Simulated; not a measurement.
The inner images of a band of C₃H₇BFN (13 atoms, charge 0, multiplicity 1) are given out of order.

These are results of RKS PBE0/STO-3G, not measurements.

Initial state:

```xyz
13
Properties=species:S:1:pos:R:3
C -0.692 -2.075 0.369
C -0.892 -0.765 0.182
B 0.214 0.306 -0.064
N 1.555 -0.041 -0.121
C -0.192 1.848 -0.259
F -1.581 2.080 -0.171
H 0.308 -2.524 0.365
H -1.512 -2.782 0.541
H -1.929 -0.403 0.206
H 2.323 0.636 -0.282
H 1.904 -1.010 -0.007
H 0.334 2.477 0.500
H 0.180 2.216 -1.245
```

Final state:

```xyz
13
Properties=species:S:1:pos:R:3
C -0.694 -2.079 0.336
C -0.890 -0.762 0.197
B 0.216 0.309 -0.045
N 1.559 -0.034 -0.072
C -0.194 1.845 -0.277
F -1.569 2.095 -0.090
H 0.302 -2.534 0.290
H -1.515 -2.786 0.501
H -1.925 -0.397 0.253
H 1.908 -1.000 0.062
H 2.328 0.642 -0.229
H 0.396 2.508 0.400
H 0.098 2.155 -1.310
```

Problem. Put them in order from the first end to the last, with their energies above the first end.
A.
```xyz
13
Properties=species:S:1:pos:R:3
C -0.734 -2.093 0.292
C -0.968 -0.771 0.249
B 0.174 0.226 -0.048
N 1.553 -0.248 -0.187
C -0.151 1.785 -0.243
F -1.508 2.138 -0.122
H 0.295 -2.468 0.214
H -1.521 -2.850 0.404
H -2.006 -0.414 0.290
H 2.078 0.332 -0.877
H 2.106 -0.161 0.695
H 0.434 2.322 0.550
H 0.268 2.168 -1.202
```
B.
```xyz
13
Properties=species:S:1:pos:R:3
C -0.716 -2.088 0.310
C -0.907 -0.763 0.294
B 0.196 0.285 -0.032
N 1.548 -0.031 -0.101
C -0.182 1.823 -0.297
F -1.556 2.116 -0.207
H 0.277 -2.529 0.171
H -1.530 -2.811 0.445
H -1.936 -0.394 0.411
H 2.248 0.635 -0.471
H 1.992 -0.872 0.303
H 0.371 2.422 0.469
H 0.215 2.173 -1.279
```
C.
```xyz
13
Properties=species:S:1:pos:R:3
C -0.733 -2.096 0.265
C -0.990 -0.781 0.156
B 0.174 0.214 -0.030
N 1.577 -0.324 -0.078
C -0.135 1.784 -0.171
F -1.496 2.134 -0.071
H 0.308 -2.446 0.223
H -1.510 -2.861 0.398
H -2.028 -0.428 0.199
H 2.005 0.058 -0.965
H 2.122 0.223 0.643
H 0.453 2.345 0.596
H 0.272 2.142 -1.150
```
D.
```xyz
13
Properties=species:S:1:pos:R:3
C -0.731 -2.097 0.279
C -0.979 -0.792 0.077
B 0.175 0.231 -0.019
N 1.569 -0.219 0.016
C -0.146 1.798 -0.133
F -1.507 2.146 -0.058
H 0.304 -2.461 0.284
H -1.513 -2.848 0.450
H -2.018 -0.437 0.117
H 1.984 -0.351 -0.933
H 2.180 0.494 0.470
H 0.450 2.391 0.599
H 0.253 2.112 -1.134
```
E.
```xyz
13
Properties=species:S:1:pos:R:3
C -0.722 -2.094 0.319
C -0.954 -0.801 0.051
B 0.179 0.257 -0.031
N 1.549 -0.074 -0.027
C -0.164 1.818 -0.141
F -1.527 2.154 -0.059
H 0.302 -2.481 0.368
H -1.514 -2.826 0.515
H -1.995 -0.448 0.058
H 1.979 -0.739 -0.689
H 2.233 0.657 0.234
H 0.436 2.432 0.570
H 0.218 2.109 -1.155
```
F.
```xyz
13
Properties=species:S:1:pos:R:3
C -0.703 -2.084 0.369
C -0.920 -0.795 0.077
B 0.193 0.285 -0.067
N 1.545 -0.027 -0.123
C -0.180 1.842 -0.185
F -1.549 2.137 -0.044
H 0.309 -2.494 0.461
H -1.511 -2.803 0.548
H -1.963 -0.454 0.027
H 1.939 -0.965 -0.307
H 2.281 0.699 -0.079
H 0.415 2.453 0.534
H 0.163 2.173 -1.196
```
G.
```xyz
13
Properties=species:S:1:pos:R:3
C -0.732 -2.091 0.303
C -0.940 -0.767 0.293
B 0.180 0.252 -0.050
N 1.539 -0.108 -0.179
C -0.167 1.800 -0.282
F -1.527 2.140 -0.169
H 0.280 -2.499 0.197
H -1.534 -2.833 0.404
H -1.975 -0.402 0.359
H 2.162 0.523 -0.714
H 2.074 -0.570 0.575
H 0.408 2.338 0.517
H 0.252 2.184 -1.240
```

Solution. B (+2.3 kcal/mol), G (+13.7 kcal/mol), A (+28.2 kcal/mol), C (+34.4 kcal/mol), D (+27.8 kcal/mol), E (+12.8 kcal/mol), F (+1.8 kcal/mol).

Run time: 5.2 min on 1 thread of Arm Neoverse V2, with other jobs on the host, peak memory 0.1 GiB.
